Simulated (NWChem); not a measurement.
# BNH₃Cl₃; SMILES of its parts ClB(Cl)Cl.N

```xyz
8

B      0.0000     0.0000     0.0907
Cl     0.2650    -1.7606    -0.3704
Cl     1.3923     1.1098    -0.3704
Cl    -1.6572     0.6509    -0.3704
N      0.0000     0.0000     1.7267
H     -0.1442     0.9589     2.0809
H      0.9025    -0.3545     2.0809
H     -0.7583    -0.6044     2.0809
```
Atoms are numbered in this order, from 1.

Computed with NWChem. Pople sets run with spherical d functions. Structure relaxed at the PBE-D3(BJ)/def2-SVP level. Ions are spin-unrestricted doublets at the neutral geometry; other ion states weren't tried.

```
level                 vertical ionisation energy, ΔSCF (eV)  −ε(HOMO) (eV)  ΔSCF minus −ε(HOMO) (eV)
--------------------  -------------------------------------  -------------  ------------------------
B3LYP/6-31+G*                                         10.12           7.86                      2.26
PBE/6-31+G*                                      (withheld)     (withheld)                (withheld)
BHandHLYP/6-31+G*                                     10.57           9.40                      1.17
Hartree-Fock/6-31+G*                                  10.66          11.44                     -0.78
PBE0/6-31+G*                                          10.23           8.15                      2.08
```

Some entries are withheld; supply them.


- PBE/6-31+G*, vertical ionisation energy, ΔSCF (eV): 9.71
- PBE/6-31+G*, −ε(HOMO) (eV): 6.75
- PBE/6-31+G*, ΔSCF minus −ε(HOMO) (eV): 2.96
